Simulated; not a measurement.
Ionisation ladder of polonium, from Po LXXVI to Po LXXXIV (ions without a valid solution omitted). Each ion is in the ground configuration listed by NIST, and IE = E(next ion) - E(this ion), with E = 0 for the bare nucleus. Calculated with a radial shooting solver on a logarithmic mesh with Libxc functionals: scalar-relativistic Kohn-Sham, SCAN, spin-polarised, spherical densities, finite nucleus; open shells are filled with parallel spins first (spin-orbit coupling, left out, can overturn this in heavy ions); meta-GGA in the generalised Kohn-Sham scheme; Fermi nuclear charge, rms radius 5.5628 fm.

species	configuration	E (hartree)	IE, Delta-SCF (eV)	-e(HOMO) (eV)	HOMO	IE, NIST (eV)	kind	error (eV)
Po LXXVI	[He] 2s2 2p5	-13901.1443	21774	21599	2p down	21050	theory	+724.3
Po LXXVII	[He] 2s2 2p4	-13100.9524	22136	21967	2p down	21470	theory	+665.7
Po LXXVIII	[He] 2s2 2p3	-12287.4791	22671	22487	2p up	21860	theory	+811.4
Po LXXIX	[He] 2s2 2p2	-11454.3218	23055	22873	2p up	24860	theory	-1804.6
Po LXXX	[He] 2s2 2p1	-10607.0515	23426	23250	2p up	25360	theory	-1933.5
Po LXXXIII	[He]	-7816.7394	105510	104959	1s	105064.3	theory	+445.6
Po LXXXIV	1s1	-3939.3219	107194	106638	1s up	106983.4	theory	+211.0

Reference values: NIST Atomic Spectra Database (exp. = measured, semi-emp. = semi-empirical, theory = theoretical value adopted there). The ionisation energy per charge of the ion left behind rises most, in proportion, at Po LXXXIII ([He]), from 292.83 to 1271.2 eV. Open shells are spherical and high-spin; term and fine-structure splittings are not resolved. Spin-orbit splitting is averaged out at the scalar-relativistic level.

Run times: 8 timed runs behind this took 0.03 to 0.11 s of wall time each (median 0.08 s), on one thread (processor not recorded).
